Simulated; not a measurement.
Bi16+, configuration [Kr] 4d10 4f14 5s2 5p5.

Calculated with a radial shooting solver on a logarithmic mesh with Libxc functionals: Dirac Kohn-Sham, exchange-only PBE, spin-unpolarised, spherical densities, finite nucleus; open shells fill j = l - 1/2 first; Fermi nuclear charge, rms radius 5.5211 fm.

Energy parts (eV):
total: -584672.14
kinetic: 683446.64
electron-nucleus: -1459704.86
Hartree: 201977.02
exchange: -10390.93

Orbitals (lengths in bohr, moments of r in powers of bohr; <r^-3> diverges for s and p1/2):
orbital  occ.  eigenvalue (eV)       <r^4>  <1/r>  <r^-3>
1s1/2       2        -90789.16   3.333e-07  103.2       -
2s1/2       2        -16574.13  0.00004748  25.58       -
2p1/2       2        -15945.61  0.00002788  25.54       -
2p3/2       4        -13625.70  0.00004561  20.25   24420
3s1/2       2        -4248.302    0.001708  9.380       -
3p1/2       2        -3962.705    0.001474  9.295       -
3p3/2       4        -3442.736    0.002116  7.908    5802
3d3/2       4        -2972.420    0.001380  7.809    1021
3d5/2       6        -2862.045    0.001536  7.503   828.6
4s1/2       2        -1222.513     0.03674  3.997       -
4p1/2       2        -1097.815     0.03845  3.890       -
4p3/2       4        -968.8849     0.05391  3.412    1447
4d3/2       4        -765.2718     0.06050  3.223   232.8
4d5/2       6        -741.0471     0.06669  3.117   184.7
4f5/2       6        -476.0949     0.08629  2.809   41.96
4f7/2       8        -470.4022     0.09043  2.769   39.77
5s1/2       2        -459.2312      0.6528  1.782       -
5p1/2       2        -412.4838      0.7806  1.690       -
5p3/2       3        -381.5853       1.031  1.537   353.8

The highest occupied level is 5p3/2 at -381.59 eV. For comparison, the ionisation energy in NIST's Atomic Spectra Database is 409 eV (theoretical). In exact Kohn-Sham theory the highest level is minus the ionisation energy, but local and semilocal functionals leave it too shallow, through self-interaction and a potential that decays too fast; potentials with the right tail come closer.

Beside tabulated values, note that spin-unpolarised runs miss the spin-polarisation part of the exchange energy of open shells.

Time and hardware: the calculation behind this took 0.13 s (wall time) on one thread (processor not recorded).
